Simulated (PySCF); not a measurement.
CH₆ClNSi (SMILES CN[SiH2]Cl), singlet, geometry from GFN2-xTB; PySCF with HF/6-31G, IEF-PCM(water).

Starting point, a job that works:

The PySCF input:
```python
from pyscf import gto, scf, solvent

mol = gto.Mole()
mol.atom = '''
    Si    0.246306   -0.598643   -0.250509
    Cl    1.689676    0.538723    0.574088
    N    -1.188377    0.313626   -0.060902
    C    -2.483069   -0.105519   -0.540941
    H     0.488070   -0.755891   -1.682176
    H     0.281350   -1.899613    0.426153
    H    -1.259974    0.964214    0.707673
    H    -3.086254    0.764884   -0.804305
    H    -2.348372   -0.717646   -1.429317
    H    -3.030532   -0.695513    0.201564
'''
mol.basis = '6-31g'
mol.charge = 0
mol.spin = 0
mol.verbose = 3
mol.build()

mf = scf.RHF(mol)
mf = mf.PCM()
mf.with_solvent.method = 'IEF-PCM'
mf.with_solvent.eps = 78.3553
mf.kernel()
```

It converges to -844.14736 Eh.

Edit:
```diff
 mf = mf.PCM()
-mf.with_solvent.method = 'IEF-PCM'
+mf.with_solvent.method = 'IEFPCM-SMD'
 mf.with_solvent.eps = 78.3553
```

Task: What does the program do after this edit?

Result: The model's name is misspelt. The run stops with an error: `RuntimeError: Unknown implicit solvent model: IEFPCM-SMD`.

Edit:
```diff
 mf.with_solvent.method = 'IEF-PCM'
-mf.with_solvent.eps = 78.3553
+mf.with_solvent.eps = 'water'
 mf.kernel()
```

Task: Predict the outcome of the edited job.

Result: Eps was given the solvent's name. The run stops with an error: `TypeError: unsupported operand type(s) for -: 'str' and 'float'`.
